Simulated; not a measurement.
Problem. Pa72+, configuration [Ar] 4d1 (not the ground configuration). Calculated with a radial shooting solver on a logarithmic mesh with Libxc functionals: scalar-relativistic Kohn-Sham, PBEsol, spin-polarised, spherical densities, finite nucleus; open shells are filled with parallel spins first (spin-orbit coupling, left out, can overturn this in heavy ions); Fermi nuclear charge, rms radius 5.6995 fm. Some entries of the table are withheld. Estimate them.

orbital  occ.  eigenvalue (eV)  <r> (bohr)
1s up       1        -118993.5     0.01388
1s down     1        -118993.4     0.01388
2s up       1        -27000.65     0.05787
2s down     1        -26997.81     0.05787
2p up       3        -23543.80     0.05361
2p down     3        -23541.38     0.05361
3s up       1        -10540.91      0.1422
3s down     1        -10538.29      0.1421
3p up       3        -9548.845      0.1435
3p down     3        -9545.915      0.1434
4d up       1        -4812.393         (1)
4d down     0        -4799.035         (2)

Solution. 
(1) 4d up <r> (bohr): 0.2664
(2) 4d down <r> (bohr): 0.2662

Timing: the run behind this needed 0.17 s (wall time) on one thread (processor not recorded).
